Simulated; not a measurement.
Someone proposes this structure and relaxes it. HfH2(OH)2, start shape: square planar, trans H/O, H/O.

```xyz
7

Hf    -0.4650    -0.4650     0.0000
O      2.0192    -0.4650     0.0000
H      2.4291    -0.4650     0.8791
O     -0.4650     2.0192     0.0000
H     -0.4650     2.4291    -0.8791
H     -2.5883    -0.4650     0.0000
H     -0.4650    -2.5883     0.0000
```
Charge 0, spin multiplicity 1.

Level of theory: B3LYP (VWN5)/def2-TZVP with def2 ECPs, restricted.

After 14 energy evaluations the energy has fallen by 150.6 kcal/mol and the intended bonds are there, in a shape that is tetrahedral. The end point (C2v): minimum.

Final distances Hf1–O2 1.919 Å, Hf1–O4 1.919 Å, Hf1–H6 1.868 Å, Hf1–H7 1.868 Å; angles at Hf1 107, 107, 107, 107, 109, 118°.

Spin–orbit coupling is left out, which matters for heavy atoms. Bonds are judged by distance (1.2 times the sum of covalent radii, 1.32 for bridging hydrogen, 1.5 where pieces are held stiffly; atoms across a flat four-ring of two O, N, S or halogen bridges, and doubly bridged s-block atoms, are not joined).
